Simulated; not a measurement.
Consider the cleavage of the Al–Si bond: `C[SiH]([AlH2])CF` + `N=CS` → `[AlH2]/[N]=C\S` + `C[SiH2]CF`.

Computed with an electronic-structure code on PBE0-D4/def2-TZVP structures; ΔE is electronic, products minus reactants. CBS: MP2 limit from def2 TZ/QZ plus the TZ coupled-cluster correction, frozen cores. This one scheme is used for every species. Functionals use def2-TZVPP. B3LYP here is the variant with VWN-RPA as its local correlation; programs differ in this. Each species was taken in one conformer, which may not be the lowest.

`C[SiH]([AlH2])CF`:

```xyz
13

C     0.692   -1.656   -0.269
Si   -0.447   -0.194    0.043
Al   -0.068    0.967    2.185
C    -0.305    1.031   -1.407
F    -0.551    0.392   -2.621
H     0.461   -2.108   -1.236
H     1.740   -1.348   -0.280
H     0.572   -2.417    0.504
H    -1.862   -0.683    0.046
H    -0.256    2.542    2.318
H     0.348    0.149    3.485
H    -1.021    1.853   -1.305
H     0.697    1.472   -1.462
```

`N=CS`:

Cartesian coordinates in Å:
```
N 0.678 0.796 0.269
C -0.096 -0.199 0.324
S -0.892 -0.877 -1.076
H 1.034 1.028 1.194
H -0.362 -0.750 1.233
H -0.360 0.002 -1.944
```

`[AlH2]/[N]=C\S`:

```xyz
8

Al    0.275    1.975   -0.162
N    -0.166    0.284   -0.091
C    -0.405   -0.928   -0.014
S     0.789   -2.122    0.526
H     0.873    2.517   -1.519
H     0.014    2.851    1.126
H    -1.373   -1.381   -0.271
H    -0.008   -3.196    0.404
```

`C[SiH2]CF`:

```xyz
11

C    -0.701   -1.223   -0.717
Si   -0.455    0.563   -0.238
C     1.020    0.738    0.940
F     2.170    0.213    0.351
H    -1.520   -1.328   -1.432
H    -0.934   -1.835    0.158
H     0.207   -1.618   -1.177
H    -0.209    1.403   -1.441
H    -1.643    1.103    0.483
H     0.848    0.199    1.879
H     1.216    1.786    1.193
```

CCSD(T)/CBS gives -23.3 kcal/mol.

**Question.** Another level gave -25.5 kcal/mol. Which?
A. ωB97X-V/def2-TZVPP
B. B3LYP/def2-TZVPP
C. PBE0/def2-TZVPP
D. r2SCAN-D4/def2-TZVPP

**Answer.** B. B3LYP -25.5, ωB97X-V -22.7, PBE0 -21.0, r2SCAN-D4 -24.3 kcal/mol.

Largest T1 diagnostic among the species: 0.015.

CCSD(T)/CBS has its own doubt, a few kJ/mol and more with outer-core shells, so smaller differences from it don't rank the levels.

Wall-clock times of runs on species here (6 to 13 atoms): PBE0-D4/def2-TZVPP single point (4 runs), 1.2 to 3.8 s each; r2SCAN-D4/def2-TZVPP single point (4 runs), 2.1 to 7 s each; wB97X-V/def2-TZVPP single point (4 runs), 3.3 to 12 s each; PBE0-D4/def2-TZVP relaxation (4 runs), 12 to 31 s each; CCSD(T)/def2-TZVPP single point (4 runs), 10 s to 8.8 min each; PBE0-D4/def2-TZVP vibrational analysis (3 runs), 1.8 to 3.1 min each. They ran on 2 to 4 threads of various AMD EPYC and Arm Neoverse processors. The hosts were shared with other jobs. The program was a development build.
